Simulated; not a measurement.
Stepwise reaction of `C[Se]B(F)F` with hydrogen, as a gas-phase model of exchange steps in deposition or etching. ΔE in kJ/mol; ΔG adds harmonic PBE0-D4 terms to CCSD(T)/CBS, at 1 bar.

Isolated molecules relaxed with PBE0-D4/def2-TZVP; ΔE leaves out vibrations. CCSD(T)/CBS adds triple-zeta CCSD(T) − MP2 to the extrapolated MP2 energy (def2 sets, frozen cores). This one scheme is used for every species. DFT in def2-TZVPP. B3LYP here is the variant with VWN-RPA as its local correlation; programs differ in this. For Se outer-core shells are correlated without core-valence functions, which leaves a few kJ/mol of doubt a bond. Scalar relativity is left out up to krypton. Each species was taken in one conformer, which may not be the lowest.

```
step                         reaction  PBE-D4  B3LYP-D4  ωB97M-V  CCSD(T)/CBS  ΔG(500 K)
   2  `C[Se]BF` + H₂ → `B[Se]C` + H–F   104.0     107.0    106.3         96.8       97.0
```

**Question.** Give the row of step 1, `C[Se]B(F)F` + H₂ → `C[Se]BF` + H–F. (An estimate is asked.)

**Answer.** The calculation gave: 
| step | reaction | PBE-D4 | B3LYP-D4 | ωB97M-V | CCSD(T)/CBS | ΔG(500 K) |
| --- | --- | --- | --- | --- | --- | --- |
| 1 | `C[Se]B(F)F` + H₂ → `C[Se]BF` + H–F | 119.8 | 125.0 | 125.7 | 116.6 | 117.8 |

**Question.** By hand: ΔE of the 2 steps together at CCSD(T)/CBS.

**Answer.** (116.6) + (96.8) = 213.4 kJ/mol, or 106.7 kJ/mol a step.

In ΔE each step is lower than the one before. All are uphill at CCSD(T)/CBS. ΔG lies between 97.0 and 117.8 kJ/mol a step. PBE-D4 differs from CCSD(T)/CBS by 3.2 to 7.2 kJ/mol a step. Isolated molecules leave out the surface, adducts and barriers. Largest T1 diagnostic: 0.013.

Wall-clock times of runs on species here (2 to 8 atoms): PBE-D4/def2-TZVPP single point (5 runs), 0.1 to 3 s each; B3LYP-D4/def2-TZVPP single point (5 runs), 0.1 to 4.5 s each; wB97M-V/def2-TZVPP single point (5 runs), 0.15 to 13 s each; PBE0-D4/def2-TZVP vibrational analysis (5 runs), 0.15 s to 3.3 min each. They ran on 2 to 4 threads of Arm Neoverse V1 (where recorded). Some hosts were shared with other jobs. The program was a development build.
